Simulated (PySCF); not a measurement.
The same groups moved round the core (thiophene fluoro+boryl). Gas-phase values, no solvent. One relaxed conformer stands for each flexible species; it need not be the lowest. Strings in code marks are SMILES. All members: neutral, multiplicity 1. Level: PBE-D3(BJ)/def2-TZVP // B3LYP-D3(BJ)/def2-SVP (PySCF). Delta-SCF ions had no search for a lower state.  The removal energy is E(N − 1 electrons) − E(N electrons) at the parent's geometry; ε(HOMO) is measured against the vacuum level.

```
species                             −ε(HOMO) (eV)  vertical ionisation energy (Delta-SCF) (eV)
----------------------------------  -------------  -------------------------------------------
`Bc1ccsc1F` (H–B–C–C torsion 180°)           6.10                                         8.98
`Bc1csc(F)c1` (H–B–C–C torsion 0°)           6.11                                         9.00
`Bc1cscc1F` (H–B–C–C torsion 180°)           6.17                                         9.10
`Bc1ccc(F)s1` (H–B–C–S torsion 0°)           6.34                                     withheld
`Bc1sccc1F` (H–B–C–S torsion 180°)           6.36                                         9.24
```

Question: Fit vertical ionisation energy (Delta-SCF) = a + b·x to the 4 complete rows by least squares, with x = −ε(HOMO) in eV. Give a, b and the rms residual, and predict the withheld value.

Answer: Means of the 4 rows: x̄ = 6.185, ȳ = 9.08 eV. Σ(x − x̄)² = 0.0437 and Σ(x − x̄)(y − ȳ) = 0.0422, so b = 0.966 and a = ȳ − b·x̄ = 3.105 eV. The rms residual is 0.020 eV. At x = 6.34 the line gives 9.23 eV. The run for `Bc1ccc(F)s1` (H–B–C–S torsion 0°) gave 9.16 eV, so the line is off by 0.07 eV, more than twice the rms residual.

Codes: PySCF.
